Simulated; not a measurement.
Reactions of `C[CH]([SiH3])[SnH3]`.

Computed with an electronic-structure code on PBE0-D4/def2-TZVP structures; ΔE is electronic, products minus reactants. CCSD(T)/CBS adds triple-zeta CCSD(T) − MP2 to the extrapolated MP2 energy (def2 sets, frozen cores). This one scheme is used for every species. def2 core potentials past Kr. For Br, Cd, Ga, Sn outer-core shells are correlated without core-valence functions, which leaves a few kJ/mol of doubt a bond. Scalar relativity is left out up to krypton. One conformer a species, not always the lowest.

**Question.** Order these by ΔE at CCSD(T)/CBS, lowest first. (Estimate.)
A. `C[CH]([SiH3])[SnH3]` + `NN` → `NN[SiH3]` + `C[CH2][SnH3]`
B. `C[CH]([SiH3])[SnH3]` + `[OH][Ga]([Br])[Br]` → `[SiH3][O][Ga]([Br])[Br]` + `C[CH2][SnH3]`
C. `C[CH]([SiH3])[SnH3]` + `[OH][AlH][SiH3]` → `[OH][Al]([SiH3])[SnH3]` + `CC[SiH3]`
D. `C[CH]([SiH3])[SnH3]` + `C#C` → `C#C[CH](C)[SnH3]` + SiH₄
E. `C[CH]([SiH3])[SnH3]` + H₂O → `CC(O)[SiH3]` + `[SnH4]`
F. `C[CH]([SiH3])[SnH3]` + `[NH2][Cd][OH]` → `[NH2][Cd][O][SiH3]` + `C[CH2][SnH3]`
G. `C[CH]([SiH3])[SnH3]` + `C=N` → `C=[N][SnH3]` + `CC[SiH3]`
H. `C[CH]([SiH3])[SnH3]` + `C[SiH2]F` → `C[SiH](F)[SnH3]` + `CC[SiH3]`

**Answer.** F (-105.9 kJ/mol), B (-96.2 kJ/mol), C (-61.6 kJ/mol), A (-36.4 kJ/mol), H (-28.2 kJ/mol), G (-2.7 kJ/mol), D (+13.0 kJ/mol), E (+90.9 kJ/mol).

Largest T1 diagnostic: 0.016, for `[NH2][Cd][OH]`.

Wall times of runs on species here: PBE0-D4/def2-TZVP vibrational analysis (17 runs), 0.8 s to 2.2 min each. They ran on 2 to 4 threads of various AMD EPYC, Arm Neoverse and Intel Xeon processors (where recorded), plus one NVIDIA H100 GPU for one of the runs. Some shared hosts and GPUs; development build.
